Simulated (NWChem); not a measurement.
```csv
,SMILES,formula,geometry optimised at
A,O1[Si](F)(OC1)Cl,CH2ClFO2Si,B3LYP/6-31G* (spherical d)
B,O=C(O)[Si@H](F)Cl,CH2ClFO2Si,B3LYP/6-31G* (spherical d)
C,CC(F)=C(F)F,C3H3F3,B3LYP/6-31G* (spherical d)
D,[CH3][In]([CH3])[OH],C2H7InO,PBE0/def2-SVP
```

**Question.** Rank by dipole moment, lowest first, as NWChem gives it at PBE/def2-SVP; def2 core potentials past Kr. Flexible species stand in one conformer each, which need not be the lowest.

**Answer.** A (1.18 D), C (1.67 D), D (2.04 D), B (2.34 D)
